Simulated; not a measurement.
Charge is removed step by step from the 4p (averaged over the sub-levels emptied) level of Ac3+, starting from [Rn]. All-electron calculation, Dirac Kohn-Sham, PBEsol, spin-unpolarised, spherical densities, point nucleus. Program: a radial shooting solver on a logarithmic mesh with Libxc functionals.

\begin{tabular}{lrrr}
removed (e) & E - E(0) (eV) & eigenvalue (eV) & E minus straight line (eV) \\ \hline
0 & 0.000 & -968.35 & 0.000 \\
0.25 & 243.32 & -978.19 & -3.727 \\
0.5 & 489.10 & -988.11 & -4.983 \\
0.75 & 737.38 & -998.12 & -3.748 \\
1 & 988.17 & -1008.2 & 0.000 \\
\end{tabular}

Removing the whole electron costs 988.17 eV by Delta-SCF, against 968.35 eV from minus the eigenvalue at the starting occupation. Slater's transition state (half an electron removed) gives 988.11 eV. Integrating minus the eigenvalue over the occupation (Janak's theorem) gives 988.17 eV. The mean slope of the eigenvalue, de/dn, is 39.9 eV per electron.

Run times: 5 timed runs behind this took 0.24 to 0.25 s of wall time each (median 0.24 s), on one thread (processor not recorded).
